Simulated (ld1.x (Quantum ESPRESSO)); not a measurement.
**Reading a pseudo-wave (actinium)**

Columns: radius, all-electron u(r) and pseudo u(r) of the 7s shell (level -3.94 eV) of actinium in the configuration [Xe] 4f14 5d10 6s2 6p6 6d1.5 7s1.5 7p0; LDA (PZ), scalar-relativistic, TM scheme, ld1.x (Quantum ESPRESSO) 7.5.

```
r (bohr)  all-electron  pseudo
   0.175       -0.0089  0.0091
   0.350       -0.0409  0.0186
   0.525        0.1637  0.0290
   0.700        0.1097  0.0408
   0.875       -0.0644  0.0546
   1.050       -0.2072  0.0709
   1.225       -0.2686  0.0904
   1.400       -0.2544  0.1137
   1.575       -0.1877  0.1416
   1.750       -0.0919  0.1744
   1.925        0.0151  0.2123
   2.100        0.1212  0.2550
   2.275        0.2190  0.3013
   2.450        0.3045  0.3497
   2.625        0.3762  0.3976
   2.800        0.4341  0.4424
   2.975        0.4790  0.4813
   3.150        0.5120  0.5124
   3.325        0.5346  0.5346
   3.500        0.5481  0.5481
   3.675        0.5539  0.5539
   3.850        0.5533  0.5533
   4.025        0.5474  0.5474
   4.200        0.5371  0.5371
   4.375        0.5234  0.5234
   4.550        0.5070  0.5070
```

(1) How many radial nodes do the two functions have?

(2) At about which radius was the pseudo-wave matched?

(3) Is the pseudo-wave norm-conserving?

## Answers

(1) The all-electron 7s function has n − l − 1 = 6 (the table is too coarse to show those close to the nucleus); the pseudo-wave has 0, since the states of the same l below it are removed with the core.

(2) 3.50 bohr. The columns agree to 0.0005 from 3.15 bohr on; several derivatives are matched, so the curves merge somewhat inside the radius.

(3) Yes: the TM scheme keeps the norm inside the radius equal to the all-electron one, which fixes the energy derivative of the logarithmic derivative at the level.

Timing: the run behind this took 3.3 s of wall time on one thread (processor not recorded).
